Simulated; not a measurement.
The americium ion Am4+, configuration [Hg] 5f6 6p5 (not the ground configuration). Calculated with a radial shooting solver on a logarithmic mesh with Libxc functionals: scalar-relativistic Kohn-Sham, PBE, spin-polarised, spherical densities, finite nucleus; open shells are filled with parallel spins first (spin-orbit coupling, left out, can overturn this in heavy ions); Fermi nuclear charge, rms radius 5.9048 fm.

Radial electron density D(r) = 4 pi r^2 rho(r):

```
   r/bohr * D(r) (the largest magnitude, 186, reaches the edge; | marks zero)
 0.001467 |           *
 0.001956 |                *
  0.00263 |                      *
 0.003536 |                            *
 0.004717 |                                  *
 0.006342 |                                       *
 0.008458 |                                        *
  0.01137 |                                      *
  0.01517 |                                   *
  0.02039 |                                     *
   0.0272 |                                             *
  0.03657 |                                                      *
  0.04877 |                                                    *
  0.06557 |                                            *
  0.08746 |                                               *
   0.1176 |                                                     *
   0.1581 |                                        *
   0.2108 |                                 *
   0.2835 |                                      *
   0.3781 |                          *
   0.5083 |             *
    0.678 |           *
   0.9115 |       *
    1.216 |    *
    1.635 |  *
     2.18 |*
    2.931 *
    3.909 *
    5.256 *
```

D(r) has 4 maxima, at r = 0.00806, 0.0403, 0.114, 0.277 bohr, and minima at 0.0164, 0.0716, 0.199 bohr, inside which lie 1.83, 10.84, 30.21 electrons.

Cost: the calculation behind this needed 0.42 s (wall time) on one thread (processor not recorded).
